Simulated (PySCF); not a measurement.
Two-component Hartree-Fock for Ac⁵³⁺ (actinium, charge +53)

Start: [Kr]. Calculated with PySCF 2.14 in an uncontracted even-tempered set (16 s from 8.3 bohr⁻², ratio 2.8; 14 p from 11 bohr⁻², ratio 2.8; 8 d from 19 bohr⁻², ratio 2.8; 4 f from 49 bohr⁻², ratio 3): generalised Hartree-Fock with the X2C-1e Hamiltonian and a Gaussian nucleus; one run each with spin-orbit coupling (SO) switched off, then screened by Boettger's factors.

```tsv
spinor shell	electrons	ε, spin-free (eV)	ε, screened SO (eV)	weight of nominal j (screened SO)	rms radius, screened SO (bohr)
1s1/2	2	-110309.1	-110244.5	1.000	0.0161
2s1/2	2	-22887.2	-22866.2	1.000	0.0649
2p1/2	2	-19727.0	-22113.6	1.000	0.0545
2p3/2	4	-19727.0	-18854.8	1.000	0.0637
3s1/2	2	-7830.1	-7822.7	1.000	0.164
3p1/2	2	-6923.3	-7491.2	1.000	0.156
3p3/2	4	-6923.3	-6708.9	1.000	0.173
3d3/2	4	-6102.8	-6196.7	1.000	0.149
3d5/2	6	-6102.8	-6034.7	1.000	0.154
4s1/2	2	-3658.4	-3655.9	1.000	0.344
4p1/2	2	-3328.2	-3511.9	1.000	0.335
4p3/2	4	-3328.2	-3258.1	1.000	0.358
```

```
   quantity     spin-free   screened SO
E (hartree)  -23555.07090  -23622.24149
        M_J             0             0
       ⟨J²⟩         0.000         0.000
       ⟨L²⟩         0.000         0.181
       ⟨S²⟩         0.000         0.181
```

Breit and QED terms are absent; they matter most for the inner s and p1/2 levels.

Densities and radii are taken from the X2C orbitals without a picture-change correction, which distorts them close to the nucleus.

Without spin-orbit coupling the j labels of p, d and f shells carry no meaning; the spin-free column gives the mean over the occupied spinors of each nl shell.
